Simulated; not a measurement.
The numbers below are computed, except where a source is named.
Fractional charge and spin in the 6p shell of plutonium: the spin-up occupation runs from 2 to 3 and the spin-down occupation from 2 to 3; the fullest corner is Pu, [Hg] 5f(up 3, down 3) 7s2 6p(up 3, down 3). Code: a radial shooting solver on a logarithmic mesh with Libxc functionals. Model: scalar-relativistic Kohn-Sham, PBEsol, spin-polarised, spherical densities, point nucleus. Energy (eV) minus the two flat planes that join the four corners (they meet along the diagonal where the two added fractions sum to one electron); zero is where a piecewise linear energy would lie.

| down \ up | 2 | 2.5 | 3 |
|---|---|---|---|
| 2 | 0.000 | -1.285 | 0.000 |
| 2.5 | -1.285 | 0.172 | -1.133 |
| 3 | 0.000 | -1.133 | 0.000 |

Corners above the fullest one (they belong to Pu+ and the next ion): (up 3, down 2) 26.755 eV, (up 2, down 3) 26.755 eV, (up 2, down 2) 63.911 eV. With half an added electron in each spin the energy lies 0.172 eV from the planes, and with half an added electron in spin up alone -1.285 eV. The planes are only a guide here: the flat-plane condition holds for ground states with one frontier orbital, while this shell lies below other occupied shells, so the corners above the fullest one are inner-hole states and not the ground states of those ions.

Timing: 6 timed runs behind this took 0.58 to 6.3 s of wall time each (median 0.68 s), on one thread (processor not recorded).
